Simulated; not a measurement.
Reaction (ligand exchange at the Al–O bond): `[CH3][AlH][O]BN` + `[SiH3]N[SiH3]` → `[CH3][AlH][N]([SiH3])[SiH3]` + `NBO`

Computed with an electronic-structure code on PBE0-D4/def2-TZVP structures; ΔE is electronic, products minus reactants. CCSD(T)/CBS adds triple-zeta CCSD(T) − MP2 to the extrapolated MP2 energy (def2 sets, frozen cores). This one scheme is used for every species. Functionals use def2-TZVPP. B3LYP here is the variant with VWN-RPA as its local correlation; programs differ in this. Each species was taken in one conformer, which may not be the lowest.

CCSD(T)/CBS gives +8.0 kcal/mol.

Q: Another level gave +8.7 kcal/mol. Which?
A. PBE-D4/def2-TZVPP
B. HF/def2-TZVPP
C. B3LYP/def2-TZVPP
D. PBE/def2-TZVPP

A: D. PBE 8.7, PBE-D4 6.9, HF/def2-TZVPP 13.6, B3LYP 12.1 kcal/mol.

Largest T1 diagnostic among the species: 0.012.

The D4 term adds −2.8 kcal/mol with B3LYP and −1.6 kcal/mol with PBE0; it sums over pairs of atoms, weighted by their polarisabilities, and B3LYP, whose exchange is more repulsive, gets the larger term. In def2-TZVPP, CCSD(T) changes the Hartree–Fock value by −5.9 kcal/mol (the triples alone add −1.0 kcal/mol) and MP2 changes it by −6.1 kcal/mol.

CCSD(T)/CBS has its own doubt, a few kJ/mol and more with outer-core shells, so smaller differences from it don't rank the levels.

Wall times of runs on species here (7 to 15 atoms): PBE0-D4/def2-TZVPP single point (4 runs), 1.8 to 4.3 s each on 2 to 4 threads, plus one NVIDIA H100 GPU for one of the runs; PBE0-D4/def2-TZVP vibrational analysis (2 runs), 62 s to 2.8 min each on 2 threads. They ran on AMD EPYC 7R13 or Arm Neoverse V1 (where recorded). Some hosts and some GPUs were shared with other jobs. The program was a development build.
